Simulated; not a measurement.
The lawrencium ion Lr+, 102 electrons, occupied as [Rn] 5f14 7s2 (the NIST ground configuration).

All-electron calculation, Dirac Kohn-Sham, Slater X-alpha with alpha = 0.667, spin-unpolarised, spherical densities, point nucleus. Program: a radial shooting solver on a logarithmic mesh with Libxc functionals.

Energy parts (hartree):
| part | energy |
|---|---|
| total | -37756.0232 |
| kinetic | 50203.1982 |
| electron-nucleus | -101192.6755 |
| Hartree | 13799.1272 |
| exchange | -565.6731 |

Orbitals (lengths in bohr, moments of r in powers of bohr):
orbital  occ.  eigenvalue (hartree)      <r>
1s1/2       2             -5649.921  0.01139
2s1/2       2             -1103.895  0.04692
2p1/2       2             -1067.508  0.03732
2p3/2       4             -816.1804  0.04919
3s1/2       2             -288.3300   0.1231
3p1/2       2             -271.9437   0.1149
3p3/2       4             -212.3351   0.1361
3d3/2       4             -187.8741   0.1165
3d5/2       6             -176.7270   0.1226
4s1/2       2             -78.19144   0.2652
4p1/2       2             -70.60912   0.2620
4p3/2       4             -54.20479   0.3021
4d3/2       4             -42.63696   0.2949
4d5/2       6             -39.78743   0.3061
4f5/2       6             -24.52946   0.2874
4f7/2       8             -23.72390   0.2927
5s1/2       2             -18.49158   0.5347
5p1/2       2             -15.31536   0.5493
5p3/2       4             -10.92975   0.6330
5d3/2       4              -6.38996   0.6868
5d5/2       6              -5.75074   0.7150
5f5/2       6              -0.71714   0.9786
5f7/2       8              -0.61968    1.015
6s1/2       2              -2.84161    1.174
6p1/2       2              -1.87880    1.302
6p3/2       4              -1.19780    1.589
7s1/2       2              -0.39413    3.200

The highest occupied level is 7s1/2 at -10.725 eV. The density falls to 0.001 e/bohr^3 at r = 4.58 bohr.

The calculation behind this took 0.23 s (wall time) on one thread (processor not recorded).
